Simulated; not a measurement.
Reactions of CH₉BGeSi, SMILES `B[SiH2][CH2][GeH3]`.

Calculated with an electronic-structure code (gas phase, PBE0-D4/def2-TZVP geometries, no zero-point term in ΔE). CBS: MP2 limit from def2 TZ/QZ plus the TZ coupled-cluster correction, frozen cores. This one scheme is used for every species. Open shells (•) are unrestricted, without spin–orbit coupling. For Ge outer-core shells are correlated without core-valence functions, which leaves a few kJ/mol of doubt a bond. Scalar relativity is left out up to krypton. Each species was taken in one conformer, which may not be the lowest.

(1) Order these by ΔE at CCSD(T)/CBS, lowest first. (Estimate.)
A. `B[SiH2][CH2][GeH3]` + `C=C[SiH2]S` → `C=C[SiH2][S][GeH3]` + `B[SiH2]C`
B. `B[SiH2][CH2][GeH3]` + CH₄ → `C[SiH2][CH2][GeH3]` + BH₃
C. `B[SiH2][CH2][GeH3]` → `B[SiH2]C` + `[GeH2]`
D. `B[SiH2][CH2][GeH3]` + H–F → `F[SiH2][CH2][GeH3]` + BH₃
E. `B[SiH2][CH2][GeH3]` + `N[SiH2][SiH3]` → `B[SiH2][SiH2][SiH3]` + `N[CH2][GeH3]`
F. `B[SiH2][CH2][GeH3]` + NH₃ → `B[SiH2]N` + `[CH3][GeH3]`
G. `B[SiH2][CH2][GeH3]` → `[BH2]`• + `[SiH2][CH2][GeH3]`•
H. `B[SiH2][CH2][GeH3]` → `B[SiH2][GeH3]` + `[CH2]` (triplet)

Largest T1 diagnostic: 0.014, for `B[SiH2][SiH2][SiH3]`.

Results:

(1) D (-155.9 kJ/mol), A (-59.4 kJ/mol), F (-38.1 kJ/mol), B (-14.2 kJ/mol), E (+114.7 kJ/mol), C (+162.8 kJ/mol), G (+373.5 kJ/mol), H (+439.2 kJ/mol).

Wall-clock times of runs on species here: PBE0-D4/def2-TZVP vibrational analysis (17 runs), 1.2 s to 3.6 min each. They ran on 2 to 4 threads of various AMD EPYC, Arm Neoverse and Intel Xeon processors (where recorded), plus one NVIDIA H100 GPU for one of the runs. Some shared hosts and GPUs; development build.
